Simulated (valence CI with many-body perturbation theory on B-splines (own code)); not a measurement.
# E1 transitions of Bk³³⁺

Method: relativistic CI+MBPT: four valence electrons over a frozen Dirac-Fock core [Kr] 4d10 4f14, radial functions for each j: 11 s, 11 p, 9 d, 7 f, 5 g, 2 h, 1 i, with the one-electron correlation potential Σ1 (screened to all orders), the two-electron term Σ2, the three-electron term Σ3, Breit, model QED; selected single and double excitations, second order for the rest (own B-spline code, finite nucleus).

No measured spectrum was set against this ion. As an estimate, large intervals hold to a few tenths of a per cent, small ones and those within an open d or f shell to about a per cent. The list stops below the first excitations out of the core.

Lines 1 to 8 of 8 in falling wavelength, among levels below 1732300 cm⁻¹, chosen from the strongest by gf and those to the six lowest levels. Wavelengths and rates use the calculated energies. Electric multipoles are in the length gauge, E1 and E2 with the static RPA response of the core. Weak lines are less certain than strong ones. Lines between different terms over intervals too small for the method are left out, as are lines whose strength nearly cancels. The highest levels of a list are the least certain.

Levels are named by their leading jj configuration (3d3/2^4 stands for four electrons in 3d with j = 3/2), which in mixed levels can hold well under half, so a name can repeat and another be missing.

| λ vac (Å) | Upper | Lower | A (s⁻¹) | S (a.u.) |
| --- | --- | --- | --- | --- |
| 779.5 | (5s^2 5p3/2^2) J=2 | (5s 5p1/2^2 5p3/2) J=1 | 9.81e+05 | 1.15e-03 |
| 560.7 | (5s^2 5p3/2^2) J=0 | (5s 5p1/2^2 5p3/2) J=1 | 3.58e+06 | 3.12e-04 |
| 489.3 | (5s^2 5p3/2^2) J=2 | (5s 5p1/2^2 5p3/2) J=2 | 2.66e+06 | 7.69e-04 |
| 167.1 | (5s 5p1/2^2 5p3/2) J=2 | (5s^2 5p1/2 5p3/2) J=2 | 1.14e+10 | 1.32e-01 |
| 161.0 | (5s 5p1/2^2 5p3/2) J=2 | (5s^2 5p1/2 5p3/2) J=1 | 1.30e+10 | 1.33e-01 |
| 148.3 | (5s 5p1/2^2 5p3/2) J=1 | (5s^2 5p1/2 5p3/2) J=2 | 3.59e+10 | 1.73e-01 |
| 143.4 | (5s 5p1/2^2 5p3/2) J=1 | (5s^2 5p1/2 5p3/2) J=1 | 9.60e+09 | 4.19e-02 |
| 67.49 | (5s 5p1/2^2 5p3/2) J=1 | (5s^2 5p1/2^2) J=0 | 5.09e+11 | 2.32e-01 |

Cost: the calculation behind this needed 1.7 min on one thread of Arm Neoverse V1. The host was shared with other jobs.
